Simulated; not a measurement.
Cs+, 54 electrons, occupied as [Xe].

Method: scalar-relativistic Kohn-Sham, PBE, spin-polarised, spherical densities, finite nucleus; Fermi nuclear charge, rms radius 4.8041 fm; computed with a radial shooting solver on a logarithmic mesh with Libxc functionals.

Energy parts (hartree):
| part | energy |
|---|---|
| total | -7786.4924 |
| kinetic | 8203.3162 |
| electron-nucleus | -18831.8826 |
| Hartree | 3033.9611 |
| exchange-correlation | -191.8871 |

Orbitals (lengths in bohr, moments of r in powers of bohr; r(max) is where P^2 peaks; r(90%) holds 90 % of the orbital's charge):
\begin{tabular}{lrrrrrr}
orbital & occ. & eigenvalue (hartree) & <r^4> & r(90%) & r(max) & <1/r> \\ \hline
1s & 2 & -1315.700 & 2.246e-06 & 0.0470 & 0.01678 & 59.39 \\
2s & 2 & -206.5477 & 0.0003778 & 0.173 & 0.09488 & 13.64 \\
2p & 6 & -185.3106 & 0.0002743 & 0.160 & 0.07619 & 13.00 \\
3s & 2 & -43.09310 & 0.01584 & 0.439 & 0.2725 & 4.917 \\
3p & 6 & -36.25792 & 0.01659 & 0.445 & 0.2666 & 4.668 \\
3d & 10 & -26.22381 & 0.01417 & 0.429 & 0.2204 & 4.423 \\
4s & 2 & -8.28770 & 0.4340 & 0.999 & 0.6426 & 2.017 \\
4p & 6 & -6.10244 & 0.5838 & 1.08 & 0.6730 & 1.854 \\
4d & 10 & -2.92118 & 1.109 & 1.27 & 0.7207 & 1.584 \\
5s & 2 & -1.17362 & 17.40 & 2.52 & 1.544 & 0.7545 \\
5p & 6 & -0.68613 & 37.67 & 3.05 & 1.779 & 0.6257 \\
\end{tabular}

The highest occupied level is 5p at -18.671 eV. For comparison, the ionisation energy in NIST's Atomic Spectra Database is 23.157 eV (measured). In exact Kohn-Sham theory the highest level is minus the ionisation energy, but local and semilocal functionals leave it too shallow, through self-interaction and a potential that decays too fast; potentials with the right tail come closer.

Run on one thread of a shared host, so times are rough (Arm Neoverse V2): 0.18 s of CPU time, 0.18 s wall, 13 iterations on 2314 mesh points.
